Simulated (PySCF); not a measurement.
Field gradients at the hydrogen positions

1,6-heptadiene, C7H12.
Numbering: `[CH2:1]=[CH:2][CH2:3][CH2:4][CH2:5][CH:6]=[CH2:7]` (hydrogens: H8, H9 on C1; H10 on C2; H11, H12 on C3; H13, H14 on C4; H15, H16 on C5; H17 on C6; H18, H19 on C7)

Structure used (GFN2-xTB), in Å, numbered top down from 1:
```xyz
19
C7H12 angstrom
C      3.1615   -0.2263    1.7580
C      2.0656    0.4633    1.5040
C      0.7024   -0.1319    1.3541
C      0.1316    0.1376   -0.0413
C     -1.2713   -0.4547   -0.2049
C     -1.8091   -0.1964   -1.5758
C     -2.9021    0.4961   -1.8341
H      4.1265    0.2430    1.8489
H      3.1390   -1.2959    1.8907
H      2.1157    1.5368    1.3723
H      0.0337    0.3084    2.1000
H      0.7464   -1.2083    1.5319
H      0.0875    1.2154   -0.2148
H      0.7993   -0.2929   -0.7914
H     -1.2207   -1.5348   -0.0362
H     -1.9408   -0.0257    0.5435
H     -1.2226   -0.6114   -2.3860
H     -3.2502    0.6657   -2.8390
H     -3.5022    0.9214   -1.0459
```

Level: PBE0/pcSseg-1 (PySCF, non-relativistic); Q(2H) = 0.00286 b; rigid geometry, the same for H and D, with no vibrational averaging.

Question: Rank these positions by the coupling χzz of a deuteron there, largest first.
A. H18 (vinylic hydrogen)
B. H17 (vinylic hydrogen)
C. H12 (methylene hydrogen)

Answer: A (228 kHz), B (217 kHz), C (204 kHz).

Question: Tabulate Vzz, the asymmetry η and χzz = 234.96 MHz × Q × Vzz for every hydrogen position.

Answer: 
| atom | bonded to | bond length (Å) | Vzz (au) | η | χzz (kHz) |
| --- | --- | --- | --- | --- | --- |
| H8 | C1 | 1.077 | 0.3386 | 0.05 | 228 |
| H9 | C1 | 1.078 | 0.3361 | 0.06 | 226 |
| H10 | C2 | 1.083 | 0.3237 | 0.05 | 218 |
| H11 | C3 | 1.094 | 0.3005 | 0.01 | 202 |
| H12 | C3 | 1.092 | 0.3035 | 0.03 | 204 |
| H13 | C4 | 1.093 | 0.3017 | 0.03 | 203 |
| H14 | C4 | 1.093 | 0.3016 | 0.03 | 203 |
| H15 | C5 | 1.094 | 0.3004 | 0.01 | 202 |
| H16 | C5 | 1.092 | 0.3032 | 0.03 | 204 |
| H17 | C6 | 1.083 | 0.3234 | 0.05 | 217 |
| H18 | C7 | 1.077 | 0.3386 | 0.05 | 228 |
| H19 | C7 | 1.078 | 0.3360 | 0.06 | 226 |

Question: How does χzz go with the bond length over the 12 C–H bonds?

Answer: A straight-line fit has a slope of -15.3 kHz for each 0.01 Å, with a correlation coefficient of -1.00, over lengths from 1.077 to 1.094 Å. The longer bonds have the smaller couplings here.

One conformer (not necessarily the lowest) at the GFN2-xTB geometry, without solvent, vibrations or thermal averaging. GFN2-xTB bond lengths can be off by several hundredths of an ångström, more for odd bonds, and the gradients follow them. These gradients aren't converged with respect to the basis.

Time and hardware: the PBE0/pcSseg-1 NMR shielding run behind this (19 atoms in its input) took 23 s of wall time on one thread of Arm Neoverse V1, with a peak memory of 0.8 GiB. The host was shared with other jobs.
